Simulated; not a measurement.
H6B2, charge -1, doublet, geometry from GFN2-xTB of the parent state (a state made from the parent by changing its charge; the spin is typed, not shown lowest) (a gas-phase anion, which may not be bound at this level); the program with HF/cc-pVDZ.

The input:
Input:
```yaml
crystal:
  periodic: [false, false, false]
  atoms:
    - {symbol: B, position_ang: [0.90405671, 0.00013343, -0.00128492]}
    - {symbol: B, position_ang: [-0.90405671, -0.00013343, 0.00128492]}
    - {symbol: H, position_ang: [-0.00015442, 0.95045980, -0.00994557]}
    - {symbol: H, position_ang: [1.51159528, 0.01074595, 1.00347935]}
    - {symbol: H, position_ang: [1.50873984, -0.01030016, -1.00777209]}
    - {symbol: H, position_ang: [0.00015442, -0.95045980, 0.00994557]}
    - {symbol: H, position_ang: [-1.50873984, 0.01030016, 1.00777209]}
    - {symbol: H, position_ang: [-1.51159528, -0.01074595, -1.00347935]}
basis:
  gaussian:
    orbitals: cc-pVDZ
hamiltonian:
  xc: hf
total_charge: -1
magnetization: {spin_polarized: false, initial_magnetization: 1}
```

Output, abridged:

```
Functional definition: HF
518 factors; integrals over basis functions are off by at most 7.0e-4 eV
mean field evaluation 1: about -1433.5729 eV, gradient 1.6e1 eV
mean field evaluation 2: about -1433.6193 eV, gradient 1.6e1 eV
mean field evaluation 4: about -1434.7940 eV, gradient 1.2e0 eV
mean field evaluation 8: about -1434.8002 eV, gradient 3.5e-4 eV
mean field -1434.80021151 eV, -52.7279352305 hartree, gradient 1.5e-5 eV, S^2 0.750000; 0 other end points of the search recorded, 0 dependent functions left out
reference -1434.80021151 eV, -52.7279352305 hartree; 9, 8 occupied and 49, 50 virtual orbitals, 518 factors
Total energy: -1434.80021151 eV, -52.7279352305 hartree
```
